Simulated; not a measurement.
`B[SiH2][SiH](C)F` + H–F → `C[SiH](F)[SiH2]F` + BH₃ at 600 K and 1 bar (cleavage of the Si–B bond).

Gas-phase electronic energies from the program, PBE0-D4/def2-TZVP geometries. CCSD(T)/CBS adds triple-zeta CCSD(T) − MP2 to the extrapolated MP2 energy (def2 sets, frozen cores). This one scheme is used for every species. Each species was taken in one conformer, which may not be the lowest.

| species | CCSD(T)/CBS energy (Eh) | H − E (kJ/mol) | S (J/(mol·K)) |
| --- | --- | --- | --- |
| `B[SiH2][SiH](C)F` | -745.64707 | 304.0 | 512.8 |
| H–F | -100.39570 | 42.3 | 194.0 |
| `C[SiH](F)[SiH2]F` | -819.53717 | 248.9 | 476.3 |
| BH₃ | -26.55200 | 91.4 | 217.3 |

H − E and S are ideal-gas, rigid-rotor, harmonic terms from PBE0-D4/def2-TZVP, for one conformer and one mirror image of each species. 1 Eh = 2625.50 kJ/mol, R = 8.31446 J/(mol·K).

**Question.** By hand: ΔE, ΔH, ΔS and ΔG.

**Answer.** ΔE = (-819.53717) + (-26.55200) − (-745.64707) − (-100.39570) = -0.04640 Eh = -121.8 kJ/mol. Δ(H − E) = 248.9 + 91.4 − 304.0 − 42.3 = -6.0, so ΔH = -127.8 kJ/mol. ΔS = 476.3 + 217.3 − 512.8 − 194.0 = -13.2 J/(mol·K). ΔG = -127.8 − 600 × (-13.2)/1000 = -119.9 kJ/mol.

**Question.** By hand: the equilibrium constant, and the temperature at which ΔG would vanish if ΔH and ΔS stayed fixed.

**Answer.** log₁₀ K = −ΔG/(RT ln 10) = 10.4. ΔG = 0 at ΔH/ΔS = 9682 K, far beyond where these terms or the molecules hold.

The number of gas molecules stays the same, so ΔS is small and ΔH decides. A doubt of 5 kJ/mol in ΔE shifts log₁₀ K by 0.4 here. Other conformers and mirror images would add mixing entropy, several J/(mol·K) or more a flexible species. Modes under 60 cm⁻¹, often nearly free rotors, make the harmonic entropy too high. These are equilibria of isolated gas molecules and say nothing of rates. Largest T1 diagnostic: 0.013 (customary marks: 0.02 for closed shells, 0.045 for open ones).

Wall times of runs on species here (2 to 13 atoms): PBE0-D4/def2-TZVP relaxation (4 runs), 0.76 s to 1.9 min each; PBE0-D4/def2-TZVP vibrational analysis (4 runs), 1.2 s to 2.6 min each. They ran on 2 to 4 threads of AMD EPYC 7B13 or Arm Neoverse V1 (where recorded). Some hosts were shared with other jobs. The program was a development build.
